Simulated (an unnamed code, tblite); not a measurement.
Cost and result up the ladder for Cu(THT)(NH2) (C4H10CuNS) (17 atoms). The state is a singlet with charge 0. Geometry: PBE0-D4/def2-SVP.

```xyz
17

Cu   -1.743    1.137   -0.572
S    -0.984   -0.039    1.137
C     0.732    0.635    1.292
C     1.673   -0.444    0.762
C     0.923   -1.229   -0.307
C    -0.425   -1.576    0.299
H     0.913    0.884    2.347
H     0.776    1.559    0.701
H     2.600    0.007    0.377
H     1.958   -1.123    1.582
H     0.770   -0.606   -1.204
H     1.468   -2.135   -0.616
H    -1.189   -1.860   -0.436
H    -0.343   -2.370    1.058
N    -2.344    1.972   -2.079
H    -1.643    2.608   -2.467
H    -3.143    2.578   -1.874
```

The unnamed code on 4 threads of Arm Neoverse V1 on a shared host; xTB runs through tblite. Times are rough, summed over both states, and most runs start from the orbitals of an earlier one. PBE0-D4/def2-TZVP serves as the yardstick here, not as an exact answer. The other state is a doublet.

The xTB rows come from tblite. LC-ωPBE has ω = 0.4 bohr⁻¹.

Raw xTB energies of ions are shifted by several eV.

```tsv
level	functions	vertical IE (eV)	difference from PBE0-D4/def2-TZVP (eV)
GFN2-xTB	48	11.74	4.70
PBE0-D4/def2-TZVP	297	7.04	0.00
LC-ωPBE/def2-TZVP	297	7.16	0.12
PBE-D4/def2-TZVP	297	7.11	0.07
GFN1-xTB	58	12.28	5.24
```

(1) Estimate how long each takes.

## Answers

(1) PBE-D4/def2-TZVP 18 s; LC-ωPBE/def2-TZVP 28 s; PBE0-D4/def2-TZVP 48 s. On shared hardware such times vary by a factor of up to 3.
